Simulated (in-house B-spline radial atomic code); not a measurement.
Successive ionisation energies of darmstadtium; each step leads to the configuration of the next row (after the last: [Ar] 3d3). Dirac energy differences include first-order Breit, QED and recoil terms. NIST's values go from ground level to ground level; the uncertainty of those that are theory runs from under 0.1 % in few-electron ions to several per cent in heavy many-electron ones. Computed with a radial B-spline atomic code at the basis-set limit: Dirac-Hartree-Fock, average of the configuration, finite nuclei.

```
  ion      configuration  ionisation energy (eV)  tabulated value (eV)  computed minus tabulated (eV)  highest orbital  largest mean radius (bohr)
Ds78+  [Ar] 3d10 4s2 4p2                  6670.5                  7230                           -560            4p3/2                     0.24102
Ds79+  [Ar] 3d10 4s2 4p1                  6771.2                  7350                           -579            4p3/2                     0.24019
Ds80+      [Ar] 3d10 4s2                       ?                     ?                              ?                ?                           ?
Ds81+      [Ar] 3d10 4s1                       ?                     ?                              ?                ?                           ?
Ds82+          [Ar] 3d10                 11900.0                 11730                            170            3d5/2                     0.12124
Ds83+           [Ar] 3d9                 12117.6                 11930                            188            3d5/2                     0.12077
Ds84+           [Ar] 3d8                       ?                     ?                              ?                ?                           ?
Ds85+           [Ar] 3d7                 12557.7                 12380                            178            3d5/2                     0.11985
Ds86+           [Ar] 3d6                 12780.3                 12600                            180            3d5/2                     0.11939
Ds87+           [Ar] 3d5                 13004.5                 12810                            194            3d5/2                     0.11893
Ds88+           [Ar] 3d4                 13230.4                 13500                           -270            3d5/2                     0.11848
```

(1) Fill in the row of Ds80+.

(2) Fill in the row of Ds81+.

(3) Fill in the row of Ds84+.

(4) Where is the largest jump?

Where a p, d or f electron is removed, the computed value is a mean over both j, so it misses the tabulated one by a part of the spin-orbit splitting; averaging over terms and missing correlation add to the gap, relatively most at low charge.

Results:

(1) ionisation energy (eV): 7641.6; tabulated value (eV): 7640; computed minus tabulated (eV): 2; highest orbital: 4s1/2; largest mean radius (bohr): 0.21566.

(2) ionisation energy (eV): 7754.0; tabulated value (eV): 7750; computed minus tabulated (eV): 4; highest orbital: 4s1/2; largest mean radius (bohr): 0.21495.

(3) ionisation energy (eV): 12336.8; tabulated value (eV): 12140; computed minus tabulated (eV): 197; highest orbital: 3d5/2; largest mean radius (bohr): 0.12031.

(4) From Ds81+ to Ds82+, by a factor of 1.53 (7754 to 11900 eV); the highest orbital goes from 4s1/2 to 3d5/2.

Time and hardware: 12 timed runs behind this needed 0.33 to 0.83 s of wall time each (median 0.52 s), on one thread (processor not recorded).
